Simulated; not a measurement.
Here is a job for the program. It runs TeF4 with two unpaired electrons, an excited state: the molecule's ground state is a closed-shell singlet.
Input:
```yaml
crystal:
  periodic: [false, false, false]
  atoms:
    - {symbol: Te, position_ang: [-0.01212984, 0.00717280, 0.04829380]}
    - {symbol: F, position_ang: [-0.14724257, 1.81387706, 1.04877868]}
    - {symbol: F, position_ang: [0.21441232, -1.52023906, -1.22691457]}
    - {symbol: F, position_ang: [-0.48009114, -1.44291290, 1.44888990]}
    - {symbol: F, position_ang: [0.48300493, 1.10783207, -1.54978487]}
basis:
  gaussian:
    orbitals: def2-TZVP
hamiltonian:
  xc: pbe0
magnetization: {spin_polarized: true, initial_magnetization: 2}
```

What does this run give for the total energy, <S^2>, number of basis functions?


- total energy = -667.1237 Eh
- <S^2> = 2.014
- number of basis functions = 174

Roughly what does it cost on one core?

around 11 core-seconds (rough).
